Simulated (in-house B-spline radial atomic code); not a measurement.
Whole-atom quantities along the 6-electron series, configuration [He] 2s2 2p2. Computed with a radial B-spline atomic code at the basis-set limit: non-relativistic Hartree-Fock, average of the configuration, point nuclei.

This level leaves out relativity, spin-orbit splitting included, which matters for heavy ions.

```tsv
ion	Z	E/Z² (Eh)	Σ<r²> (bohr²)	n(0)/Z³ (bohr⁻³)	Lamb diamagnetic shielding (ppm)	repulsion over attraction
Hg74+	80	-1.4596	0.024868	0.70464	4202.02	0.013496
Tl75+	81	-1.4601	0.02424	0.70478	4255.27	0.013331
Pb76+	82	-1.4606	0.023635	0.70492	4308.52	0.01317
Bi77+	83	-1.461	0.023052	0.70505	4361.77	0.013013
Po78+	84	-1.4615	0.022491	0.70519	4415.02	0.01286
At79+	85	-1.4619	0.02195	0.70531	4468.27	0.01271
Rn80+	86	-1.4624	0.021429	0.70544	4521.53	0.012563
Fr81+	87	-1.4628	0.020925	0.70556	4574.78	0.01242
Ra82+	88	-1.4632	0.020439	0.70568	4628.03	0.012281
Ac83+	89	-1.4636	0.01997	0.7058	4681.28	0.012144
Th84+	90	-1.464	0.019517	0.70591	4734.53	0.01201
Pa85+	91	-1.4644	0.01908	0.70602	4787.78	0.01188
U86+	92	-1.4648	0.018656	0.70613	4841.03	0.011752
Np87+	93	-1.4652	0.018247	0.70624	4894.29	0.011626
Pu88+	94	-1.4655	0.017851	0.70634	4947.54	0.011504
Am89+	95	-1.4659	0.017468	0.70644	5000.79	0.011384
Cm90+	96	-1.4662	0.017097	0.70654	5054.04	0.011266
Bk91+	97	-1.4666	0.016737	0.70664	5107.29	0.011151
Cf92+	98	-1.4669	0.016389	0.70674	5160.54	0.011038
Es93+	99	-1.4673	0.016052	0.70683	5213.79	0.010928
Fm94+	100	-1.4676	0.015725	0.70693	5267.05	0.010819
Md95+	101	-1.4679	0.015408	0.70702	5320.3	0.010713
No96+	102	-1.4682	0.0151	0.70711	5373.55	0.010609
Lr97+	103	-1.4685	0.014801	0.70719	5426.8	0.010507
Rf98+	104	-1.4688	0.014512	0.70728	5480.05	0.010407
Db99+	105	-1.4691	0.01423	0.70736	5533.3	0.010308
```

Question: With what power of Z does the column «Σ<r²> (bohr²)» change over this range?

Answer: A fit of the logarithm of its size against log Z from Z = 80 to 105 has slope -2.05. Unscreened non-relativistic hydrogenic orbitals would give -2.

Run times: 26 timed runs behind this took 0.02 to 0.08 s of wall time each (median 0.03 s), on one thread (processor not recorded).
